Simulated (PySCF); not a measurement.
C₄H₉Cl, charge +1, doublet, geometry from GFN2-xTB (a state made from the parent by changing its charge; the spin is typed, not shown lowest). Base run: B3LYP/6-31G (PySCF).

Geometry (Å):
```xyz
14

C     -0.3580     1.4292    -0.6635
C     -0.0124    -0.0745    -0.3314
C      1.3136    -0.4082    -0.9726
C     -1.1774    -0.9341    -0.7611
Cl     0.1277    -0.0211     1.4513
H     -0.4614     1.4833    -1.7463
H     -1.2908     1.7256    -0.1925
H      0.4399     2.0910    -0.3395
H      2.1135     0.2592    -0.6557
H      1.6205    -1.4200    -0.6978
H      1.2283    -0.3573    -2.0559
H     -1.2959    -0.8901    -1.8415
H     -2.1154    -0.6335    -0.2966
H     -1.0036    -1.9739    -0.4749
```
Charge +1, spin multiplicity 2.
Orbitals are unrestricted.
All else is at PySCF's defaults.
Base energy -617.62035 Eh.

The base run was repeated with changes; each row names its change, and settings that it needs were set with it.

```tsv
change	ΔE vs base (eV)	<S^2>	SCF cycles
base	0.00	0.751	11
charge = 1; multiplicity = 4; reference = restricted open-shell	7.38	3.750	14
charge = 1; multiplicity = 4	7.34	3.753	14
charge = 2; multiplicity = 1	17.38	0.000	14
charge = 2; multiplicity = 3; reference = restricted open-shell	17.14	2.000	17
charge = 2; multiplicity = 3	17.12	2.003	16
charge = 0; multiplicity = 1	-10.20	0.000	9
charge = 3; multiplicity = 2	40.75	0.875	40
reference = restricted open-shell	0.01	0.750	11
charge = 1; multiplicity = 6	18.29	8.755	20
charge = 1; multiplicity = 6; reference = restricted open-shell	18.35	8.750	20
charge = 3; multiplicity = 2; reference = restricted open-shell	40.75	0.750	25
```

Open shells are given as the SCF converged; they aren't shown to be the lowest states, and a large step between rows can be another state.

All states are at the same geometry, so the differences are vertical. Another spin state of an ion may lie lower. Anions depend strongly on diffuse functions, and one that lies above the neutral species isn't bound at this level. A row whose <S^2> is well above S(S+1) is a mixture of spin states.
